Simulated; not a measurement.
Question: These are the eigenvalues of the occupied orbitals of an atom or ion with whole-number occupations (eV). All-electron calculation, scalar-relativistic Kohn-Sham, PBE, spin-polarised, spherical densities, finite nucleus; Fermi nuclear charge, rms radius of each element as measured or else 0.836 A^(1/3) + 0.57 fm. Program: a radial shooting solver on a logarithmic mesh with Libxc functionals.

| orbital | eigenvalue |
|---|---|
| 1s up | -142611.3 |
| 1s down | -142611.2 |
| 2s up | -27600.14 |
| 2s down | -27600.07 |
| 2p up | -22198.13 |
| 2p down | -22198.04 |
| 3s up | -7188.009 |
| 3s down | -7187.348 |
| 3p up | -5716.463 |
| 3p down | -5715.756 |
| 3d up | -4599.332 |
| 3d down | -4598.755 |
| 4s up | -1954.256 |
| 4s down | -1953.794 |
| 4p up | -1475.132 |
| 4p down | -1474.741 |
| 4d up | -1049.528 |
| 4d down | -1049.086 |
| 4f up | -619.2484 |
| 4f down | -618.5816 |
| 5s up | -488.8868 |
| 5s down | -486.8716 |
| 5p up | -335.2881 |
| 5p down | -332.7991 |
| 5d up | -189.3556 |
| 5d down | -186.4849 |
| 6s up | -108.9229 |
| 6s down | -105.6396 |
| 6p up | -70.8354 |
| 6p down | -67.8226 |
| 5f up | -55.5253 |
| 5f down | -52.3255 |
| 6d up | -37.5447 |

Which element is it, and in what charge state? The configuration may be excited. Open shells, if any, are filled with parallel spins first.

Answer: Z = 100, fermium, charge +4: Fm4+ in [Hg] 5f10 6p5 6d1. The list shows which subshells hold electrons but not how many an open one holds; the 1s level, -5240.9 hartree, gives Z - s = 102.4 by -(Z - s)^2/2, which with screening and relativity narrows Z to a few neighbours, and the depths of the outer levels then fix element, charge and occupations together.

Run time: the run behind this needed 0.35 s of wall time on one thread (processor not recorded).
